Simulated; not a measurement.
The cluster GeC₅, relaxed as a singlet with RKS PBE-D4/def2-SVP, starting from the GFN2-xTB geometry. Force threshold 0.02 eV/Å.

The restricted singlet is unstable towards broken spin symmetry in Hartree–Fock (as tested in another run); at PBE-D4/def2-SVP this wasn't settled. Another isomer (singlet) lies 0.23 eV lower at PBE0-D4/def2-TZVP; other spin states weren't run for this one.

Start:

```xyz
6

Ge    1.3861   -1.7282   -1.6350
C     1.1303   -0.2930   -0.3345
C    -1.4271    1.7777    1.6841
C    -0.7930    0.9890    0.9340
C    -0.1710   -0.9016   -0.7952
C    -0.1252    0.1561    0.1466
```

```csv
step,energy (eV),largest force component (eV/Å),SCF passes
1,-61668.7542,2.372,36
2,-61668.8034,0.344,24
3,-61668.8058,0.122,24
4,-61668.8063,0.063,25
5,-61668.8065,0.007,25
```

Force components are those of the run's own axes.

End:

| atom | x (Å) | y (Å) | z (Å) |
| --- | --- | --- | --- |
| Ge1 | 1.3966 | -1.7413 | -1.6466 |
| C2 | 1.1299 | -0.3066 | -0.3475 |
| C3 | -1.4498 | 1.8059 | 1.7101 |
| C4 | -0.7990 | 0.9957 | 0.9421 |
| C5 | -0.1553 | -0.9074 | -0.8021 |
| C6 | -0.1224 | 0.1538 | 0.1440 |

By distances, no bond broke or formed. The bond that changes most is C3–C4, from 1.26 to 1.29 Å (atoms count from 1).

No frequencies were taken in this run, so the end may be a saddle point.

It took 3 s on 4 threads of Arm Neoverse V2 on a shared host.
